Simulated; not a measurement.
## Worked example: the barrier

An elementary step of C2H5BF2, singlet (C₂H₅BF₂ ([CH3][CH2][B]([F])[F]) → BHF₂ ([F][BH][F]) + C₂H₄ (C=C); bonds formed: B1–H4; bonds broken: B1–C2, C3–H4). “Start” is the structure reached by relaxing down from the saddle towards the reactants; PBE0-D4/def2-TZVP structures. The saddle:

B1  (-0.519, 0.693, 0.437)
C2  (0.994, -0.214, 0.075)
C3  (-0.064, -0.757, -0.636)
H4  (-1.439, 0.140, -0.247)
F5  (-0.352, 1.971, -0.019)
F6  (-0.800, 0.513, 1.763)
H7  (1.665, 0.483, -0.408)
H8  (1.310, -0.672, 1.002)
H9  (-0.572, -1.648, -0.287)
H10  (-0.222, -0.509, -1.679)
(Å)

Computed with an electronic-structure code (basis: def2-TZVPP and def2-QZVPP); correlated methods freeze the cores.

Energies in eV:

| quantity | saddle | start |
| --- | --- | --- |
| Hartree–Fock, triple zeta (X = 3) | -8227.81504 | -8230.93495 |
| Hartree–Fock, quadruple zeta (X = 4) | -8228.18246 | -8231.30877 |
| MP2 correlation, X = 3 | -26.01608 | -25.60178 |
| MP2 correlation, X = 4 | -28.10872 | -27.69407 |
| CCSD(T) correlation, X = 3 | -27.69504 | -27.26388 |

(1) Work out the barrier at the basis limit: extrapolate Hartree–Fock as E(X) = E∞ + A exp(−7.88 √X) and the MP2 correlation as E(X) = E∞ + B X^−2.97 (the exponents that Neese and Valeev fitted for def2-TZVPP and QZVPP), then add CCSD(T) − MP2 in triple zeta.

T1 diagnostic: at most 0.013.

## Answers

(1) Each step is linear, so take the differences first (saddle − start): Hartree–Fock 3.11991 (X = 3) and 3.12631 (X = 4); MP2 correlation -0.41430 and -0.41465; CCSD(T) correlation -0.43116.
Two points give E∞ = E(4) + w [E(4) − E(3)], with w = 1/(exp(7.88 (2 − √3)) − 1) = 0.1377 for Hartree–Fock and w = 1/((4/3)^2.97 − 1) = 0.7407 for the correlation.
Hartree–Fock: 3.12631 + 0.1377 × 0.00640 = 3.1272 eV.
MP2 correlation: -0.41465 + 0.7407 × (-0.00035) = -0.4149 eV.
CCSD(T) − MP2: -0.43116 − (-0.41430) = -0.0169 eV.
Sum: 3.1272 + (-0.4149) + (-0.0169) = 2.6954 eV, or 62.16 kcal/mol. Plain CCSD(T) in triple zeta gives 2.6887 eV, so the larger basis shifts the result by 0.0067 eV.

Labels in which every atom is bracketed show which atoms are joined, not bond orders.

For scale, one of the runs: CCSD(T)/def2-TZVPP, 225 basis functions, launched by `dft run in.yaml --threads 4 --pin off --events-out ev --progress --plain --max-ram 9574MiB`. Hardware: 4 CPU threads of an Intel Xeon, shared host. Wall time 76 s; peak host memory 4 GiB.
